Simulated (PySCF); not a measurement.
# Where the electron goes

Species: C7H7NO.
Atom-mapped SMILES: `[CH2:1]=[N:2][c:3]1[cH:4][cH:5][cH:6][cH:7][c:8]1[OH:9]` (hydrogens: H10, H11 on C1; H12 on C4; H13 on C5; H14 on C6; H15 on C7; H16 on O9)

Geometry (GFN2-xTB, Å), atoms numbered from 1 in this order:
```
atom  x, y, z in Å
C1     2.7601   -0.3154   -0.4142
N2     1.7909    0.4876   -0.3587
C3     0.4719    0.1155   -0.1241
C4    -0.0683   -1.1620   -0.2605
C5    -1.4116   -1.3762   -0.0288
C6    -2.2311   -0.3206    0.3456
C7    -1.7193    0.9562    0.4735
C8    -0.3707    1.1871    0.2320
O9     0.1415    2.4275    0.3488
H10    3.7379    0.0935   -0.6245
H11    2.7011   -1.3939   -0.2585
H12    0.5643   -1.9813   -0.5687
H13   -1.8250   -2.3670   -0.1422
H14   -3.2803   -0.4955    0.5305
H15   -2.3465    1.7884    0.7515
H16    1.0775    2.3651    0.0870
```

Method used: TDDFT wB97X-D/def2-SVPD, vertical, gas phase, core orbitals frozen in the response in PySCF.

Kohn–Sham orbitals with the atoms that hold most of them (Löwdin shares over 4%, at most four atoms; ? is withheld):

```tsv
orbital	ε (eV)	atoms
LUMO+2	2.36	C1 36%, H10 12%, H11 11%, C4 9%
LUMO+1	1.79	C8 20%, C5 18%, C4 16%, C7 13%
LUMO	0.08	?
HOMO	-8.16	O9 18%, C5 17%, C8 15%, C3 14%
HOMO-1	-9.01	?
HOMO-2	-9.95	N2 51%, C1 14%, C3 9%, H11 6%
HOMO-3	-11.62	O9 16%, C5 13%, C6 13%, C4 10%
```

(1) Which atoms hold the HOMO-1, and with what shares?

(2) Give the leading atoms of the LUMO.

(3) How does S1 compare with the orbital gap of 8.24 eV?

Answers

(1) C7 (bonded to 2 C and H) 22%; C4 (bonded to 2 C and H) 22%; C6 (bonded to 2 C and H) 15%; C3 (bonded to 2 C and N) 10%.

(2) C1 (bonded to N and 2 H) 27%; N2 (bonded to 2 C) 20%; C6 (bonded to 2 C and H) 10%; C4 (bonded to 2 C and H) 8%. By element: carbon 45% or more, nitrogen 20%.

(3) S1 is at 4.23 eV (f = 0.153), 4.01 eV below the gap, made of HOMO→LUMO (81%), HOMO-2→LUMO (13%). 

Next come S2 at 4.68 eV (f 0.018), HOMO-2→LUMO (55%), HOMO-1→LUMO (24%), HOMO→LUMO (10%); S3 at 5.27 eV (f 0.138), HOMO-1→LUMO (58%), HOMO-2→LUMO (25%), HOMO→LUMO+1 (10%); S4 at 6.05 eV (f 0.194), HOMO→LUMO+1 (69%), HOMO-1→LUMO (14%); S5 at 6.38 eV (f 0.162), HOMO-1→LUMO+1 (40%), HOMO→LUMO+3 (38%), HOMO→LUMO+1 (10%).

One conformer stands for the species.

Cost: the TDDFT wB97X-D/def2-SVPD run behind this (16 atoms in its input) took 1.8 min on one thread (processor not recorded).
